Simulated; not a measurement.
Values are calculated unless marked as measured or tabulated.
Cm55+, 41 electrons, occupied as [Kr] 4d5.

Code: a radial shooting solver on a logarithmic mesh with Libxc functionals. Model: Dirac Kohn-Sham, relativistic LDA (MacDonald-Vosko exchange, VWN5 correlation), spin-unpolarised, spherical densities, finite nucleus; open shells fill j = l - 1/2 first; Fermi nuclear charge, rms radius 5.8153 fm.

Energy parts (eV):
part                       energy
total                  -788108.21
kinetic                 997147.76
electron-nucleus      -1929879.52
Hartree                 152812.49
exchange-correlation     -8188.94

Orbitals (lengths in bohr, moments of r in powers of bohr; <r^-3> diverges for s and p1/2; r(max) is where P^2 peaks):
| orbital | occ. | eigenvalue (eV) | <r^-3> | <r^4> | r(max) | small-component weight |
|---|---|---|---|---|---|---|
| 1s1/2 | 2 | -130283.4 | - | 1.591e-07 | 0.007561 | 1.39e-01 |
| 2s1/2 | 2 | -27148.71 | - | 0.00002102 | 0.04570 | 3.32e-02 |
| 2p1/2 | 2 | -26357.25 | - | 0.00001184 | 0.03220 | 3.34e-02 |
| 2p3/2 | 4 | -21693.36 | 40870 | 0.00002385 | 0.04162 | 2.78e-02 |
| 3s1/2 | 2 | -9066.765 | - | 0.0007113 | 0.1286 | 1.17e-02 |
| 3p1/2 | 2 | -8708.983 | - | 0.0005938 | 0.1186 | 1.17e-02 |
| 3p3/2 | 4 | -7593.159 | 10660 | 0.0009676 | 0.1367 | 1.01e-02 |
| 3d3/2 | 4 | -7038.591 | 1907 | 0.0005946 | 0.1045 | 9.93e-03 |
| 3d5/2 | 6 | -6814.555 | 1436 | 0.0006814 | 0.1093 | 9.55e-03 |
| 4s1/2 | 2 | -4170.568 | - | 0.01061 | 0.2740 | 5.13e-03 |
| 4p1/2 | 2 | -4009.268 | - | 0.01019 | 0.2680 | 5.05e-03 |
| 4p3/2 | 4 | -3642.512 | 3642 | 0.01472 | 0.2973 | 4.51e-03 |
| 4d3/2 | 4 | -3396.333 | 651.3 | 0.01304 | 0.2798 | 4.34e-03 |
| 4d5/2 | 1 | -3322.574 | 482.0 | 0.01432 | 0.2875 | 4.21e-03 |

The highest occupied level is 4d5/2 at -3322.6 eV. The electron density at the nucleus is 8.507e+06 e/bohr^3.

Run time: the run behind this took 0.1 s of wall time on one thread (processor not recorded).
